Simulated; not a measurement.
`CB1C=C1` + `[NH2][Al]([OH])[F]` → `C[NH][Al]([OH])[F]` + `B1C=C1`  (substitution at a C–B bond)

Program: an electronic-structure code. Geometries: PBE0-D4/def2-TZVP. ΔE: electronic, gas phase. CBS: MP2 limit from def2 TZ/QZ plus the TZ coupled-cluster correction, frozen cores. This one scheme is used for every species. DFT in def2-TZVPP. B3LYP here is the variant with VWN-RPA as its local correlation; programs differ in this. Each species was taken in one conformer, which may not be the lowest.

| level | ΔE (kJ/mol) | difference from CCSD(T)/CBS |
| --- | --- | --- |
| PBE-D4 | 85.5 | -1.4 |
| r2SCAN-D4 | 88.8 | 1.9 |
| PBE0-D4 | 86.7 | -0.2 |
| B3LYP-D4 | 82.7 | -4.2 |
| ωB97X-V | 81.8 | -5.1 |
| ωB97M-V | 85.7 | -1.2 |
| B2PLYP | 84.9 | -2.0 |
| PBE | 86.2 | -0.7 |
| r2SCAN | 88.9 | 2.0 |
| PBE0 | 87.2 | 0.3 |
| B3LYP | 83.7 | -3.2 |
| HF/def2-TZVPP | 79.8 | -7.1 |
| MP2/def2-TZVPP | 88.6 | 1.7 |
| SCS-MP2/def2-TZVPP | 83.4 | -3.5 |
| CCSD/def2-TZVPP | 85.0 | -1.9 |
| CCSD(T)/def2-TZVPP | 85.2 | -1.7 |
| HF/def2-QZVPP | 80.0 | -6.9 |
| MP2/def2-QZVPP | 89.6 | 2.7 |
| SCS-MP2/def2-QZVPP | 84.6 | -2.3 |
| HF/CBS(def2) | 80.0 | -6.9 |
| MP2/CBS(def2) | 90.2 | 3.3 |
| CCSD/CBS(def2) | 86.7 | -0.2 |
| CCSD(T)/CBS | 86.9 | 0 |

Largest T1 diagnostic among the species: 0.012.

In def2-TZVPP, CCSD(T) changes the Hartree–Fock value by +5.5 kJ/mol (the triples alone add +0.2 kJ/mol) and MP2 changes it by +8.8 kJ/mol.

CCSD(T)/CBS has its own doubt, a few kJ/mol and more with outer-core shells, so smaller differences from it don't rank the levels.

Wall-clock times of runs on species here (6 to 10 atoms): PBE-D4/def2-TZVPP single point (4 runs), 0.9 to 3 s each on 2 to 4 threads; B97M-V/def2-TZVPP single point (3 runs), 2.9 to 5.5 s each on 2 threads; MP2/def2-QZVPP single point (3 runs), 9 to 18 s each on 2 to 4 threads; CCSD(T)/def2-QZVPP single point, 4.5 min on 2 threads. They ran on various Arm Neoverse and Intel Xeon processors (where recorded). Some hosts were shared, so the times are rough. The program was a development build.
